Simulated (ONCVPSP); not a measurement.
# Np: ONCV pseudisation with PBE, scalar-relativistic reference atom.

```json
{
 "Element": "Np",
 "Generator": "ONCVPSP 4.0.1",
 "Type": "optimised norm-conserving Vanderbilt (ONCV)",
 "Functional": "PBE",
 "Relativity": "scalar-relativistic",
 "Frozen core": "[Xe] 4f14 5d10",
 "Valence charge": "15",
 "Reference configuration": "5f4 6s2 6p6 (charge +3)",
 "Partial waves": "6s: rc 1.50 bohr, ncon 4, nbas 8, qcut 5 1/bohr, 1 projector; 6p: rc 2.80 bohr, ncon 3, nbas 7, qcut 6.3 1/bohr, 2 projectors, debl 3.9 Ha; d scattering state at 0.26 Ha: rc 2.45 bohr, ncon 4, nbas 7, qcut 3.5 1/bohr, 2 projectors, debl 2.8 Ha; 5f: rc 1.50 bohr, ncon 3, nbas 8, qcut 10 1/bohr, local",
 "Local potential": "the f channel",
 "Core correction": "Teter function, fcfact 4, rcfact 1.75"
}
```

Problem. Does this generation succeed?

Solution. No. ONCVPSP 4.0.1 stopped with "ERROR pspot: first pseudo wave function has node, program will stop": the optimised pseudo-wave of the first projector has a node, so the radial equation cannot be inverted for a potential. It happened in the s channel.

The ONCVPSP run behind this lasted 0.25 s of wall time on one thread (processor not recorded).
